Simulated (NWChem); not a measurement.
An input for singlet CH4FOSi+

CH4FOSi+: 8 atoms, total charge +1, spin state singlet. As SMILES of the parent species, `[CH2][SiH](O)F`. The coordinates come from a PBE0-D4/def2-TZVP relaxation. This is one conformer, not always the lowest. That shape belongs to the parent species and isn't relaxed for this state.

```xyz
8

C    -1.1379    0.5004    0.2127
Si    0.3683   -0.2753   -0.4832
O     1.3552   -0.8750    0.6717
F     1.1145    0.8551   -1.3323
H    -1.4963    1.4745   -0.1051
H    -1.7677   -0.0034    0.9398
H     0.1023   -1.4103   -1.3892
H     1.5539   -0.3233    1.4298
```

Settings wanted:

```
task                      : energy
method                    : HF
basis set                 : def2-SVP
integral approximation    : none
reference                 : RHF
relativity                : none
SCF convergence threshold : 1e-08
iteration cap             : 80
symmetry                  : none
module                    : scf
```

**Question.** Give an NWChem 7.3.0 job that does this.

**Answer.** One that was run (others would do as well):

a.xyz:
```
8

C     -1.137900     0.500400     0.212700
Si     0.368300    -0.275300    -0.483200
O      1.355200    -0.875000     0.671700
F      1.114500     0.855100    -1.332300
H     -1.496300     1.474500    -0.105100
H     -1.767700    -0.003400     0.939800
H      0.102300    -1.410300    -1.389200
H      1.553900    -0.323300     1.429800
```

a.nw:
```
START a
memory 2200 mb
charge 1

GEOMETRY units angstrom noautosym nocenter noautoz
   load a.xyz
END

BASIS spherical bse
   * library def2-SVP
END

SCF
   thresh 1e-08
   maxiter 80
END

TASK scf energy
```

```bash
$ nwchem a.nw > a.out
```

Calculated total energy: -502.89652 Eh.

The NWChem run behind this (8 atoms in its input) took 6.6 s on one thread of AMD EPYC 9R45 (Zen 5). The host was shared with other jobs, which can slow a run.
